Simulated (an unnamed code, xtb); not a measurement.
One start relaxed at several levels (xtb for GFN2-xTB, else the unnamed code in def2-TZVP with def2 ECPs; the unnamed code runs restricted): WO2Cl2, start shape: square pyramidal with the centre at the apex.

```xyz
5

W      0.3425     0.4115     0.5752
Cl    -0.1160     1.4134    -1.7461
Cl    -2.2044     0.1014     0.4364
O      0.1772    -1.4730     1.2155
O      1.8005    -0.4532    -0.4809
```
Charge 0, spin multiplicity 1.

The start has about Cs symmetry, which a relaxation tends to keep; saddle points are then followed down their imaginary modes, and whether a run stops on one can hang on numerical noise. Bonds are judged by distance (1.2 times the sum of covalent radii, 1.32 for bridging hydrogen, 1.5 where pieces are held stiffly; atoms across a flat four-ring of two O, N, S or halogen bridges, and doubly bridged s-block atoms, are not joined).

```
level                first stationary point  lowering from it (kcal/mol)          final structure  point group  Cl–W bonds (Å)  O–W bonds (Å)  lowest mode (cm⁻¹)  rough cost (core-s, shared machine)
------------  -----------------------------  ---------------------------  -----------------------  -----------  --------------  -------------  ------------------  -----------------------------------
GFN2-xTB      first-order saddle, 119i cm⁻¹                         56.5  same bonds, tetrahedral          C2v           2.171          1.675                 119                                    -
PBE                                 minimum                          0.0  same bonds, tetrahedral          C2v           2.267          1.716                 111                                  100
B3LYP (VWN5)  first-order saddle, 243i cm⁻¹                         94.3  same bonds, tetrahedral          C2v           2.274          1.705                 114                                  300
```

Spin–orbit coupling is left out, which matters for heavy atoms.
